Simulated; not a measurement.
Input:

Input:
```yaml
crystal:
  periodic: [false, false, false]
  atoms:
    - {symbol: Se, position_ang: [0.03251397, -0.01627169, 0.34068713]}
    - {symbol: Br, position_ang: [1.12402019, -2.26001461, -0.38257515]}
    - {symbol: Br, position_ang: [-1.15560518, 2.27582139, 0.05162194]}
basis:
  gaussian:
    orbitals: def2-TZVPD
hamiltonian:
  xc: {name: LC-wPBE}
total_charge: -1
magnetization: {spin_polarized: true, initial_magnetization: 1}
output: {forces: true}
```

Q: What final total energy does it print?

A: -7548.92551 Eh (LC-wPBE/def2-TZVPD). The basis has 171 functions.
